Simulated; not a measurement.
Reactions of CH$_{8}$Sn$_{2}$ (`[SnH3][CH2][SnH3]`).

Computed with an electronic-structure code on PBE0-D4/def2-TZVP structures; ΔE is electronic, products minus reactants. CCSD(T)/CBS adds triple-zeta CCSD(T) − MP2 to the extrapolated MP2 energy (def2 sets, frozen cores). This one scheme is used for every species. Functionals use def2-TZVPP. B3LYP here is the variant with VWN-RPA as its local correlation; programs differ in this. def2 core potentials past Kr. For Sn outer-core shells are correlated without core-valence functions, which leaves a few kJ/mol of doubt a bond. One conformer a species, not always the lowest.

```
                                                                               reaction  B3LYP-D4 (eV)  B2PLYP (eV)  ωB97X-V (eV)  CCSD(T)/CBS(def2) (eV)
                       `[SnH3][CH2][SnH3]` + propene → `C=C[CH2][SnH3]` + `[CH3][SnH3]`          -0.01         0.02          0.03                    0.05
                        `[SnH3][CH2][SnH3]` + `C=CCl` → `[Cl][SnH3]` + `C=C[CH2][SnH3]`          -1.38        -1.35         -1.35                   -1.30
                                  `[SnH3][CH2][SnH3]` + NH₃ → `N[CH2][SnH3]` + `[SnH4]`           0.77         0.82          0.77                    0.95
                          `[SnH3][CH2][SnH3]` + `N=CS` → `N=C[S][SnH3]` + `[CH3][SnH3]`          -0.80        -0.76         -0.72                   -0.72
                             `[SnH3][CH2][SnH3]` + CH₃OH → `C[O][SnH3]` + `[CH3][SnH3]`          -0.36        -0.35         -0.34                   -0.26
              `[SnH3][CH2][SnH3]` + `N[SiH](O)F` → `N[SiH](F)[O][SnH3]` + `[CH3][SnH3]`          -0.62        -0.59         -0.60                   -0.54
                 `[SnH3][CH2][SnH3]` + `C#CC(C)F` → `C#C[CH](C)[SnH3]` + `F[CH2][SnH3]`           0.33         0.40          0.41                    0.43
                               `[SnH3][CH2][SnH3]` + HCl → `[Cl][SnH3]` + `[CH3][SnH3]`          -1.16        -1.15         -1.15                   -1.04
`[SnH3][CH2][SnH3]` + `[OH][Al]([F])[SiH3]` → `[OH][Al]([SiH3])[SnH3]` + `F[CH2][SnH3]`           2.44         2.57          2.49                    2.66
                 `[SnH3][CH2][SnH3]` + `C=C(F)NC` → `C=C(F)[NH][SnH3]` + `C[CH2][SnH3]`          -0.44        -0.43         -0.43                   -0.41
```

Largest T1 diagnostic: 0.015, for `N=C[S][SnH3]`.

Wall times of runs on species here (2 to 13 atoms): PBE0-D4/def2-TZVPP single point (24 runs), 0.2 to 9.5 s each on 2 to 4 threads, plus one NVIDIA H100 GPU for one of the runs; wB97X-V/def2-TZVPP single point (24 runs), 0.6 to 18 s each on 2 to 4 threads, plus one NVIDIA H100 GPU for one of the runs; PBE0-D4/def2-TZVP relaxation (24 runs), 0.65 to 58 s each on 2 to 4 threads, plus one NVIDIA H100 GPU for 2 of the runs; PBE0-D4/def2-TZVP vibrational analysis (18 runs), 1.5 s to 13 min each on 2 to 4 threads. They ran on various AMD EPYC, Arm Neoverse and Intel Xeon processors (where recorded). Some hosts and some GPUs were shared with other jobs. The program was a development build.
